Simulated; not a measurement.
An input meant for C14H20, a nanocrystal cut from cubic diamond (charge 0, singlet).

```yaml
crystal:
  periodic: [false, false, false]
  atoms:
    - {symbol: C, position_ang: [0.450765, -2.228677, 0.451054]}
    - {symbol: C, position_ang: [-1.345014, 1.348146, -1.343124]}
    - {symbol: C, position_ang: [0.433345, -0.434844, -1.342463]}
    - {symbol: C, position_ang: [-1.341926, -0.433913, 0.436204]}
    - {symbol: C, position_ang: [0.454738, -0.455487, 2.226842]}
    - {symbol: C, position_ang: [0.437297, 1.340887, 0.435902]}
    - {symbol: C, position_ang: [2.227482, -0.456222, 0.450697]}
    - {symbol: C, position_ang: [-2.227543, 0.456346, -0.450646]}
    - {symbol: C, position_ang: [-0.437431, -1.340971, -0.435840]}
    - {symbol: C, position_ang: [1.345020, -1.348192, 1.343052]}
    - {symbol: C, position_ang: [-0.454673, 0.455433, -2.226873]}
    - {symbol: C, position_ang: [-0.450712, 2.228578, -0.451152]}
    - {symbol: C, position_ang: [1.341793, 0.433895, -0.436183]}
    - {symbol: C, position_ang: [-0.433449, 0.434745, 1.342528]}
    - {symbol: H, position_ang: [1.077529, -2.891816, -0.184029]}
    - {symbol: H, position_ang: [-0.183428, -2.891066, 1.079515]}
    - {symbol: H, position_ang: [-1.986333, 1.990955, -1.983550]}
    - {symbol: H, position_ang: [1.075384, -1.078619, -1.984668]}
    - {symbol: H, position_ang: [-1.983323, -1.076979, 1.079744]}
    - {symbol: H, position_ang: [-0.179330, -1.083500, 2.889776]}
    - {symbol: H, position_ang: [1.084433, 0.177174, 2.889515]}
    - {symbol: H, position_ang: [1.082134, 1.980766, 1.079210]}
    - {symbol: H, position_ang: [2.889138, -1.084629, -0.184315]}
    - {symbol: H, position_ang: [2.891419, 0.176605, 1.078897]}
    - {symbol: H, position_ang: [-2.891820, -0.176262, -1.078705]}
    - {symbol: H, position_ang: [-2.888872, 1.084999, 0.184473]}
    - {symbol: H, position_ang: [-1.082284, -1.980840, -1.079138]}
    - {symbol: H, position_ang: [1.986388, -1.990968, 1.983467]}
    - {symbol: H, position_ang: [-1.084298, -0.177111, -2.889722]}
    - {symbol: H, position_ang: [0.179571, 1.083422, -2.889673]}
    - {symbol: H, position_ang: [0.183731, 2.890707, -1.079624]}
    - {symbol: H, position_ang: [-1.077418, 2.891960, 0.183722]}
    - {symbol: H, position_ang: [1.983061, 1.077049, -1.079777]}
    - {symbol: H, position_ang: [-1.075406, 1.078450, 1.984875]}
basis:
  gaussian: {orbitals: STO-3G, nuclear_model: gaussian}
total_charge: -2
hamiltonian: {xc: {name: r2SCANh}, dispersion: d4}
scf: {omitted_lower_state_checks: [starts]}
output: {forces: true}
```

```sh
$ dft run in.yaml --threads 2 --pin off --events-out ev --progress --plain --max-ram 32768MiB --backend cuda --devices 0, --max-vram 18GiB
```

Shortened log:

```
Functional definition: r2SCANh
  name "r2SCANh"
  cite "Bursch, Neugebauer, Ehlert & Grimme, J. Chem. Phys. 156, 134105 (2022) doi:10.1063/5.0086040"
  cite "Furness, Kaplan, Ning, Perdew & Sun, J. Phys. Chem. Lett. 11, 8208 (2020) doi:10.1021/acs.jpclett.0c02405"
  cite "Furness, Kaplan, Ning, Perdew & Sun, J. Phys. Chem. Lett. 11, 9248 (2020) doi:10.1021/acs.jpclett.0c03077"
  parent r2scan
  parameter a = 0.1
  parameter k0 = 0.174
  parameter k1 = 0.065
  parameter a1 = 4.9479
  exchange = (1 - a)*r2scan_x(k0 = k0, k1 = k1, a1 = a1) + a*exact_x
  correlation = r2scan_c
these checks for a lower state are left out or cut short: starts
1335 factors; integrals over basis functions are off by at most 3.6e-5 eV
mean field evaluation 1: about -14632.3856 eV, gradient 3.6e1 eV
mean field evaluation 2: about -14627.8771 eV, gradient 5.5e1 eV
mean field evaluation 4: about -14637.1992 eV, gradient 5.1e0 eV
mean field evaluation 8: about -14637.1737 eV, gradient 1.3e-1 eV
mean field evaluation 16: about -14637.1738 eV, gradient 9.9e-4 eV
mean field evaluation 32: about -14637.1736 eV, gradient 1.1e-2 eV
mean field -14637.17378749 eV, -537.9062152574 hartree, gradient 2.2e-9 eV, S^2 0.000000; 0 other end points of the search recorded, 0 dependent functions left out
the calculation of the forces begins
reference -14637.17379630 eV, -537.9062155812 hartree; 53, 53 occupied and 37, 37 virtual orbitals, 1335 factors
Total energy: -14637.63689818 eV, -537.9232342613 hartree
Atom 0 at     0.450765    -2.228677     0.451054 Å, force    -0.403309     3.845435    -0.466915 eV/Å
Atom 1 at    -1.345014     1.348146    -1.343124 Å, force     1.131496     3.253041     0.852677 eV/Å
Atom 2 at     0.433345    -0.434844    -1.342463 Å, force     0.468428     3.704105    -0.140494 eV/Å
Atom 3 at    -1.341926    -0.433913     0.436204 Å, force     0.176666     3.622549     0.294081 eV/Å
Atom 4 at     0.454738    -0.455487     2.226842 Å, force    -1.008416     2.575474     0.113679 eV/Å
Atom 5 at     0.437297     1.340887     0.435902 Å, force    -0.883865     5.050208    -1.135626 eV/Å
Atom 6 at     2.227482    -0.456222     0.450697 Å, force     0.409359     2.665248    -1.145380 eV/Å
Atom 7 at    -2.227543     0.456346    -0.450646 Å, force    -0.409760    -2.664023     1.145379 eV/Å
Atom 8 at    -0.437431    -1.340971    -0.435840 Å, force     0.884393    -5.050845     1.135867 eV/Å
Atom 9 at     1.345020    -1.348192     1.343052 Å, force    -1.130126    -3.253677    -0.853745 eV/Å
Atom 10 at    -0.454673     0.455433    -2.226873 Å, force     1.006542    -2.577299    -0.111916 eV/Å
Atom 11 at    -0.450712     2.228578    -0.451152 Å, force     0.400566    -3.843779     0.469452 eV/Å
Atom 12 at     1.341793     0.433895    -0.436183 Å, force    -0.177854    -3.624320    -0.293057 eV/Å
Atom 13 at    -0.433449     0.434745     1.342528 Å, force    -0.467361    -3.702673     0.139669 eV/Å
Atom 14 at     1.077529    -2.891816    -0.184029 Å, force     1.020024    -1.855232    -0.865436 eV/Å
Atom 15 at    -0.183428    -2.891066     1.079515 Å, force    -0.852862    -1.874123     1.096768 eV/Å
Atom 16 at    -1.986333     1.990955    -1.983550 Å, force     0.076350    -0.086122     0.070860 eV/Å
Atom 17 at     1.075384    -1.078619    -1.984668 Å, force     0.556300    -1.520324    -0.759601 eV/Å
Atom 18 at    -1.983323    -1.076979     1.079744 Å, force    -0.814150    -1.570476     0.671680 eV/Å
Atom 19 at    -0.179330    -1.083500     2.889776 Å, force    -0.133326    -1.319445     0.818039 eV/Å
Atom 20 at     1.084433     0.177174     2.889515 Å, force    -0.328148     0.083709     0.183362 eV/Å
Atom 21 at     1.082134     1.980766     1.079210 Å, force    -0.240898    -0.120812    -0.178279 eV/Å
Atom 22 at     2.889138    -1.084629    -0.184315 Å, force     0.702791    -1.252794    -0.085265 eV/Å
Atom 23 at     2.891419     0.176605     1.078897 Å, force     0.080316     0.015300    -0.330547 eV/Å
Atom 24 at    -2.891820    -0.176262    -1.078705 Å, force    -0.079972    -0.015986     0.330672 eV/Å
Atom 25 at    -2.888872     1.084999     0.184473 Å, force    -0.702930     1.252689     0.085059 eV/Å
Atom 26 at    -1.082284    -1.980840    -1.079138 Å, force     0.240798     0.120773     0.178349 eV/Å
Atom 27 at     1.986388    -1.990968     1.983467 Å, force    -0.076648     0.086083    -0.070718 eV/Å
Atom 28 at    -1.084298    -0.177111    -2.889722 Å, force     0.327967    -0.083836    -0.183008 eV/Å
Atom 29 at     0.179571     1.083422    -2.889673 Å, force     0.134042     1.320804    -0.818193 eV/Å
Atom 30 at     0.183731     2.890707    -1.079624 Å, force     0.854195     1.874784    -1.098255 eV/Å
Atom 31 at    -1.077418     2.891960     0.183722 Å, force    -1.018810     1.854415     0.864200 eV/Å
Atom 32 at     1.983061     1.077049    -1.079777 Å, force     0.814564     1.571434    -0.672529 eV/Å
Atom 33 at    -1.075406     1.078450     1.984875 Å, force    -0.556360     1.519714     0.759168 eV/Å
Dipole moment:    -0.000133     0.000058     0.000228 e Å
Checks for a lower state left out: starts
```

In this input the charge is far from what the species holds (-2 typed, 0 meant). The calculation finished and met its thresholds. The result belongs to that input, not to the species as meant.

A multiply charged anion in the gas phase is held together partly by the finite basis. The highest occupied level of an anion often lies above zero with these methods, and sets without diffuse functions describe the outer electron poorly.

The calculation behind this (34 atoms in its input) took 16 s (wall time) on one NVIDIA H100 GPU, with 2 threads of AMD EPYC 7R13. The host and GPU were shared, so the time is rough. The program was a development build.
